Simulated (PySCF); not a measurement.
Geometry:
| atom | x (Å) | y (Å) | z (Å) |
| --- | --- | --- | --- |
| Si1 | -4.013 | 0.313 | -0.068 |
| C2 | -2.186 | 0.745 | -0.173 |
| Si3 | -1.534 | 0.680 | -1.940 |
| Si4 | -1.124 | -0.389 | 0.899 |
| N5 | 0.536 | -0.358 | 0.406 |
| C6 | 1.279 | -1.477 | -0.163 |
| C7 | 2.530 | -0.820 | -0.735 |
| C8 | 2.802 | 0.293 | 0.270 |
| C9 | 1.398 | 0.804 | 0.596 |
| H10 | -4.427 | 0.072 | 1.351 |
| H11 | -4.857 | 1.414 | -0.626 |
| H12 | -4.286 | -0.934 | -0.847 |
| H13 | -2.070 | 1.780 | 0.197 |
| H14 | -1.299 | -0.741 | -2.345 |
| H15 | -0.257 | 1.444 | -2.081 |
| H16 | -2.526 | 1.265 | -2.898 |
| H17 | -1.600 | -1.797 | 0.741 |
| H18 | -1.273 | 0.042 | 2.328 |
| H19 | 1.558 | -2.226 | 0.605 |
| H20 | 0.694 | -2.005 | -0.934 |
| H21 | 2.308 | -0.390 | -1.726 |
| H22 | 3.368 | -1.523 | -0.851 |
| H23 | 3.270 | -0.127 | 1.176 |
| H24 | 3.464 | 1.084 | -0.111 |
| H25 | 1.119 | 1.631 | -0.086 |
| H26 | 1.335 | 1.203 | 1.625 |

Geometry: PBE0-D3(BJ)/def2-SVP; GIAO shifts from PySCF 2.14, gas phase, non-relativistic, averaged over equivalent atoms.

At PBE0/pcSseg-1 (259 basis functions, 73 s wall time on 1 thread of an Arm Neoverse V2, shared host):
| atoms | δ (ppm) |
| --- | --- |
| Si4 | -29.7 |
| Si1/Si3 | -69.4 |
| C6/C9 | 51.3 |
| C7/C8 | 30.5 |
| C2 | -18.5 |
| N5 | 38.5 |
| H17/H18 | 4.75 |
| H10/H11/H12/H14/H15/H16 | 3.91 |
| H19/H20/H25/H26 | 3.06 |
| H21/H22/H23/H24 | 1.72 |
| H13 | -0.35 |

References, each an isolated molecule treated in the same way: ²⁹Si (σref 351.99), ¹³C (σref 184.41), ¹H (σref 31.27) vs TMS; ¹⁵N (σref 265.67) against NH3.

Problem. Estimate the result of repeating the calculation with B3LYP/pcSseg-1.

Solution. 
```tsv
atoms	δ at B3LYP/pcSseg-1	change
Si4	-32.1	-2.4
Si1/Si3	-70.3	-0.9
C6/C9	52.4	+1.1
C7/C8	31.6	+1.1
C2	-17.1	+1.4
N5	43.3	+4.8
H17/H18	4.64	-0.11
H10/H11/H12/H14/H15/H16	3.83	-0.08
H19/H20/H25/H26	3.09	+0.03
H21/H22/H23/H24	1.72	+0.00
H13	-0.40	-0.05
```

Referencing at the same level of theory: TMS for ²⁹Si (337.86 ppm), ¹³C (179.24 ppm), ¹H (31.38 ppm); ¹⁵N (263.54 ppm) against NH3.

The largest change is at N5 (nitrogen bonded to 2 C, Si, in a 5-membered ring). Cost: 259 basis functions, 70 s wall time on 1 thread of an Arm Neoverse V2, shared host. The order of the carbon signals is the same at both levels.

Experimental scales use liquid or dissolved standards, which lie at an offset from isolated NH3 (liquid NH3: subtract about 20 ppm).
